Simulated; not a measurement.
All-electron atom: Ho in [Xe] 4f(up 6.25, down 4.75) 6s2 (fractional occupations, a model configuration). Calculated with a radial shooting solver on a logarithmic mesh with Libxc functionals: scalar-relativistic Kohn-Sham, PBE, spin-polarised, spherical densities, finite nucleus; Fermi nuclear charge, rms radius 5.2022 fm.

Normalised radial functions P(r) = r R(r), r in bohr:

```
   r/bohr * 5s down (the largest magnitude, 1.04, reaches the edge; | marks zero)
 0.000869                             |*
  0.00102                             |*
 0.001187                             |*
 0.001393                             | *
 0.001622                             | *
 0.001903                             | *
 0.002216                             | *
   0.0026                             | *
 0.003027                             |  *
 0.003524                             |  *
 0.004135                             |  *
 0.004814                             |   *
 0.005649                             |   *
 0.006577                             |   *
 0.007718                             |   *
 0.008985                             |   *
  0.01054                             |   *
  0.01227                             |   *
  0.01429                             |   *
  0.01677                             |  *
  0.01952                             | *
  0.02291                             |*
  0.02667                            *|
   0.0313                           * |
  0.03644                         *   |
  0.04276                        *    |
  0.04978                       *     |
  0.05795                      *      |
    0.068                       *     |
  0.07917                         *   |
   0.0929                           * |
   0.1082                             | *
   0.1269                             |     *
   0.1478                             |        *
   0.1734                             |         *
   0.2019                             |       *
    0.235                             |   *
   0.2758                          *  |
    0.321                    *        |
   0.3767                *            |
   0.4386               *             |
   0.5147                   *         |
   0.5992                           * |
   0.7031                             |        *
   0.8186                             |                 *
   0.9529                             |                       *
    1.118                             |                          *
    1.302                             |                         *
    1.528                             |                    *
    1.779                             |               *
    2.087                             |         *
     2.43                             |     *
    2.851                             |  *
    3.319                             |*
    3.864                             *
    4.535                             *
    5.279                             *
    6.195                             *
    7.212                             *
    8.464                             *
    9.853                             *
    11.56                             *
    13.46                             *
```

5s down: eigenvalue -50.035 eV, 4 radial nodes at r = 0.0251, 0.0995, 0.260, 0.615 bohr, <r> = 1.28 bohr, 90 % of the charge inside 1.85 bohr.

Timing: the calculation behind this took 0.39 s (wall time) on one thread (processor not recorded).
